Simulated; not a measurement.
All-electron atom: Pu in [Rn] 5f6 7s2 (the NIST ground configuration). Method: scalar-relativistic Kohn-Sham, OLYP, spin-polarised, spherical densities, finite nucleus; open shells are filled with parallel spins first (spin-orbit coupling, left out, can overturn this in heavy ions); Fermi nuclear charge, rms radius 5.8948 fm; computed with a radial shooting solver on a logarithmic mesh with Libxc functionals.

Normalised radial functions P(r) = r R(r), r in bohr:

```
   r/bohr * 6s down, o 7s up (the largest magnitude, 1.01, reaches the edge; | marks zero, & curves that meet)
 0.003468                             |o *
 0.004102                             |o  *
 0.004892                             |o  *
 0.005787                             |o *
 0.006845                             |o *
 0.008162                             |o *
 0.009656                             |o*
  0.01142                             o *
  0.01351                             o*
  0.01611                            *o
  0.01906                           *o|
  0.02255                          * o|
  0.02688                         *  o|
   0.0318                        *  o |
  0.03762                        *  o |
   0.0445                         *  o|
  0.05307                           *o|
  0.06277                             &
  0.07426                             |o  *
  0.08855                             | o   *
   0.1047                             | o    *
   0.1239                             | o   *
   0.1466                             |o*
   0.1748                         *  o|
   0.2068                     *    o  |
   0.2446                   *      o  |
   0.2916                      *    o |
    0.345                             &
   0.4081                             |  o     *
   0.4828                             |   o         *
   0.5757                             |   o         *
    0.681                             |o    *
   0.8056                       *   o |
   0.9606           *           o     |
    1.136    *                 o      |
    1.344  *                    o     |
     1.59     *                     o |
    1.896            *                |   o
    2.243                  *          |        o
    2.653                       *     |            o
    3.164                          *  |              o
    3.743                            *|              o
    4.427                             *            o
    5.237                             *         o
    6.245                             *      o
    7.387                             *    o
    8.739                             *  o
    10.42                             *o
    12.33                             *o
    14.58                             &
    17.25                             &
    20.57                             &
    24.33                             &
```

6s down: eigenvalue -46.620 eV, 5 radial nodes at r = 0.0148, 0.0611, 0.157, 0.345, 0.746 bohr, <r> = 1.43 bohr, 90 % of the charge inside 2.03 bohr. 7s up: eigenvalue -3.592 eV, 6 radial nodes at r = 0.0148, 0.0611, 0.157, 0.343, 0.727, 1.68 bohr, <r> = 4.14 bohr, 90 % of the charge inside 6.20 bohr.

Run time: the calculation behind this took 0.43 s of wall time on one thread (processor not recorded).
